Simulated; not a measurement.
Basis sets compared for Mn(tmeda)(tfac)2 (C16H24F6MnN2O4). Total charge 0; sextet. Geometry PBE-D4/def2-SVP. The program on 4 threads of AMD EPYC 7R13 on a shared host and a share (37 GiB) of an NVIDIA H100 80GB HBM3; times are rough, and most runs start from earlier orbitals.

```xyz
53

Mn   -0.0064   -0.2209    0.0749
N     1.4599   -1.9666    0.5168
C     2.3088   -2.1603   -0.6688
C     2.2866   -1.6263    1.6839
C     0.5970   -3.1344    0.7791
C    -0.6112   -3.1887   -0.1578
N    -1.4776   -2.0042   -0.0240
C    -2.2624   -2.0157    1.2178
C    -2.3658   -1.8464   -1.1869
H     3.0308   -2.9985   -0.5153
H     2.8704   -1.2279   -0.8668
H     1.6917   -2.3599   -1.5634
H     2.9960   -2.4490    1.9432
H     1.6310   -1.4036    2.5461
H     2.8673   -0.7113    1.4562
H     0.2540   -3.0681    1.8314
H     1.1730   -4.0885    0.6947
H    -1.1815   -4.1318    0.0323
H    -0.2696   -3.2308   -1.2117
H    -2.9729   -2.8774    1.2442
H    -2.8346   -1.0717    1.2889
H    -1.5998   -2.0598    2.1018
H    -3.0740   -2.7045   -1.2812
H    -2.9451   -0.9105   -1.0698
H    -1.7598   -1.7523   -2.1065
O     1.5104    1.2369   -0.1215
C     1.5657    2.0574   -1.0957
C     2.1088    3.4387   -0.8083
C     1.0999    1.7636   -2.4132
C     0.4908    0.5519   -2.7603
C     0.0603    0.3230   -4.2200
F     0.7791   -0.6920   -4.7606
F     0.2259    1.4070   -5.0104
F    -1.2455   -0.0327   -4.2774
O     0.2409   -0.4478   -2.0046
H     2.8347    3.3942    0.0254
H     1.2608    4.0816   -0.4887
H     2.5702    3.9093   -1.6974
H     1.2040    2.5310   -3.1897
O    -0.2020    0.1306    2.1526
C    -0.4235    1.2901    2.6419
C     0.1310    1.5579    4.0242
C    -1.1189    2.3267    1.9602
C    -1.6206    2.1887    0.6539
C    -2.2032    3.4356   -0.0390
F    -1.3029    3.9164   -0.9408
F    -2.4859    4.4427    0.8208
F    -3.3300    3.1387   -0.7124
O    -1.5961    1.1521   -0.0852
H     1.2405    1.5703    3.9686
H    -0.1454    0.7257    4.7029
H    -0.2138    2.5168    4.4536
H    -1.2411    3.2945    2.4616
```

The 6-31G sets use Cartesian d functions. Single mean-field runs in def2-SVP, def2-TZVP are fitted with def2-universal-jkfit.

Binding counts from free atoms (Mn sextet, N quartet, C triplet, H doublet, O triplet, F doublet) in the same basis, without a counterpoise term.

```json
{"level": "HF/6-31G", "functions": "329", "energy (Eh)": "-2774.1149", "HOMO (eV)": "-9.06", "LUMO (eV)": "1.93", "binding per atom (eV)": "2.84", "wall time": "3.7 s"}
{"level": "PBE-D4/def2-SVP", "functions": "543", "energy (Eh)": "-2781.4552", "HOMO (eV)": "-3.66", "LUMO (eV)": "-2.38", "binding per atom (eV)": "4.66", "wall time": "8.5 s"}
{"level": "PBE0-D4/def2-SVP", "functions": "543", "energy (Eh)": "-2781.5471", "HOMO (eV)": "-5.61", "LUMO (eV)": "-1.55", "binding per atom (eV)": "4.52", "wall time": "9 s"}
```

Estimate the rows for HF/def2-TZVP, PBE-D4/def2-TZVP (with forces), PBE0-D4/def2-TZVP.


```
                         level  functions  energy (Eh)  HOMO (eV)  LUMO (eV)  binding per atom (eV)  wall time
                  HF/def2-TZVP       1057   -2775.4783      -9.02       2.11                   3.09       10 s
PBE-D4/def2-TZVP (with forces)       1057   -2783.4588      -3.82      -2.60                   4.57       11 s
             PBE0-D4/def2-TZVP       1057   -2783.5334      -5.68      -1.70                   4.44       10 s
```
